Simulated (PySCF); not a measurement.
Match the calculated data to a structure.

All candidates are C4H10Si2.

| technique | computed result |
| --- | --- |
| NMR, other nuclei | isotropic shieldings of nuclei other than C and H, by class: 391 (1 Si), 450 (1 Si) ppm [GIAO PBE0/pcSseg-1] |
| Rotational structure | rotational constants A, B, C: 4.754, 0.833, 0.750 GHz [GFN2-xTB] |
| UV, strongest line | among the 8 lowest singlet transitions: S7 at 7.39 eV (168 nm, f = 0.151) [TDDFT PBE0/def2-SVPD] |
| Polarisability | 103.9 au [PBE0/def2-SVPD] |
| Triplet | lowest triplet excitation (Tamm–Dancoff): 4.91 eV [TDA PBE0/def2-SVPD] |
| Dipole | 1.25 D [PBE0/def2-SVPD] |
| UV, first state | lowest singlet excitation: 5.84 eV (212 nm, f = 0.000) [TDDFT PBE0/def2-SVPD] |
| 1H NMR | chemical shifts (computed TMS as zero) by class: 4.25 (2 H), 4.25 (3 H), 1.88 (2 H), 0.34 (3 H) ppm [GIAO PBE0/pcSseg-1] |
| 13C NMR | chemical shifts (computed TMS as zero) by class: 116.8 (1 C), 77.3 (1 C), 5.3 (1 C), -8.2 (1 C) ppm [GIAO PBE0/pcSseg-1] |

The electronic properties come from PySCF, for the isolated species, density fitting. Levels stand in brackets. One conformer (not necessarily the lowest) at the GFN2-xTB geometry, without solvent, vibrations or thermal averaging. NMR classes are plain means over equivalent atoms (diastereotopic ones count apart unless rotation or inversion swaps them), as if these changed places fast.

Problem. Which candidate is it?
A. `CC#CC([SiH3])[SiH3]`
B. `[SiH3]CC#CC[SiH3]`
C. `C=C[C@]1([SiH3])C[SiH2]1`
D. `C[SiH2]CC#C[SiH3]`
E. `[SiH3]CC1=C[SiH2]C1`

Solution. D. It is `C[SiH2]CC#C[SiH3]`. Numbering: `[CH3:1][SiH2:2][CH2:3][C:4]#[C:5][SiH3:6]`. Its formula, C4H10Si2, gives 2 degrees of unsaturation: 0 rings and 2 π bonds in the structure found. 4 carbons fall into 4 classes; from least to most shielded: alkyne carbon [C4] (116.8 ppm), alkyne carbon [C5] (77.3 ppm), sp3 carbon bound to silicon [C3] (5.3 ppm), Si-methyl carbon [C1] (-8.2 ppm). Hydrogen classes from least to most shielded: 2 H on an SiH2 silicon, Si2 (4.25 ppm), 3 H on an SiH3 silicon, Si6 (4.25 ppm), 2 H on an sp3 carbon bound to silicon, C3 (1.88 ppm), 3 H on an Si-methyl carbon, C1 (0.34 ppm, a mean of values up to 0.7 ppm apart in this geometry). The other shieldings belong to: 391 ppm, SiH2 silicon [Si2]; 450 ppm, SiH3 silicon [Si6]. The optimised geometry has point group C1 and is an asymmetric top.

The others, at the same levels:
- `CC#CC([SiH3])[SiH3]` fails: its computed 13C shifts are 83.3 (1 C), 80.9 (1 C), 5.1 (1 C), -6.5 (1 C) ppm, 1H shifts are 4.04 (6 H), 1.99 (3 H), 1.42 (1 H) ppm and rotational constant A is 2.681 GHz (against 4.754 GHz).
- `[SiH3]CC1=C[SiH2]C1` fails: its computed 13C shifts are 175.1 (1 C), 130.3 (1 C), 24.1 (1 C), 21.3 (1 C) ppm, 1H shifts are 5.62 (1 H), 4.80 (2 H), 3.98 (3 H), 2.12 (2 H), 1.88 (2 H) ppm and rotational constant A is 5.974 GHz (against 4.754 GHz).
- `C=C[C@]1([SiH3])C[SiH2]1` fails: its computed 13C shifts are 147.6 (1 C), 109.2 (1 C), 10.4 (1 C), 3.7 (1 C) ppm, 1H shifts are 6.68 (1 H), 4.96 (1 H), 4.71 (1 H), 4.06 (3 H), 3.04 (1 H), 2.41 (1 H), 1.56 (1 H), 0.83 (1 H) ppm and rotational constant A is 2.546 GHz (against 4.754 GHz).
- `[SiH3]CC#CC[SiH3]` fails: it has 2 carbon classes against 4; its computed 13C shifts are 82.1 (2 C), 0.1 (2 C) ppm, 1H shifts are 3.94 (6 H), 1.80 (4 H) ppm and lowest triplet excitation (Tamm–Dancoff) is 5.28 eV (against 4.91 eV).

Each candidate is one conformer, not necessarily the lowest. Dipoles, sizes and rotational constants follow the conformer. The torsions of the flexible species, by atom-mapped SMILES:
- `[CH3:1][SiH2:2][CH2:3][C:4]#[C:5][SiH3:6]`: C1–Si2–C3–C4 -56°
- `[SiH3:1][CH2:2][C:3]1=[CH:4][SiH2:5][CH2:6]1`: Si1–C2–C3–C4 -100°
- `[CH2:1]=[CH:2][C@:3]1([SiH3:4])[CH2:5][SiH2:6]1`: C1–C2–C3–Si4 146°

Time and hardware: 9 timed runs behind this (inputs of 16 atoms) needed 18 s to 1.8 min of wall time each (median 70 s), on one thread of various Arm Neoverse and Intel Xeon processors (where recorded). Among them: PBE0/pcSseg-1 NMR shielding (5 runs), 18 to 83 s each; TDDFT PBE0/def2-SVPD (2 runs), 42 to 89 s each. The times give a sense of scale, and aren't a controlled comparison. Some hosts were shared with other jobs.
